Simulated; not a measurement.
Computed with an electronic-structure code on PBE0-D4/def2-TZVP structures; ΔE is electronic, products minus reactants. CCSD(T)/CBS is the MP2 limit (def2-TZVPP, def2-QZVPP) plus CCSD(T) − MP2 in def2-TZVPP, frozen cores. DFT in def2-TZVPP. B3LYP here is the variant with VWN-RPA as its local correlation; programs differ in this. For Ge outer-core shells are correlated without core-valence functions, which leaves a few kJ/mol of doubt a bond. Scalar relativity is left out up to krypton.

`FC(F)=[CH][GeH3]` → `C=C(F)F` + `[GeH2]`  (germylene formation by 1,1-elimination)

```csv
level,ΔE (eV)
r2SCAN-D4,1.81
B3LYP-D4,1.49
ωB97X-V,1.74
PBE,1.57
r2SCAN,1.79
B3LYP,1.37
SCS-MP2/def2-TZVPP,1.77
MP2/def2-QZVPP,1.90
```

Question: What does CCSD(T)/CBS give? (Estimate.)

Answer: The calculation gave: +1.69 eV. The listed levels differ from it by 0.12, -0.20, 0.05, -0.12, 0.10, -0.32, 0.08, 0.21 eV.

Largest T1 diagnostic among the species: 0.012.

The D4 term adds +0.12 eV with B3LYP and +0.06 eV with PBE0; it sums over pairs of atoms, weighted by their polarisabilities, and B3LYP, whose exchange is more repulsive, gets the larger term. In def2-TZVPP, CCSD(T) changes the Hartree–Fock value by +0.38 eV (the triples alone add +0.06 eV) and MP2 changes it by +0.56 eV.

CCSD(T)/CBS has its own doubt, a few kJ/mol and more with outer-core shells, so smaller differences from it don't rank the levels.

Wall-clock times of runs on species here (3 to 9 atoms): PBE0-D4/def2-TZVPP single point (3 runs), 0.55 to 4.7 s each on 2 to 4 threads; PBE0-D4/def2-TZVP vibrational analysis (2 runs), 3 to 80 s each on 2 threads. The processor was Arm Neoverse N1 (where recorded). Some hosts were shared with other jobs. The program was a development build.
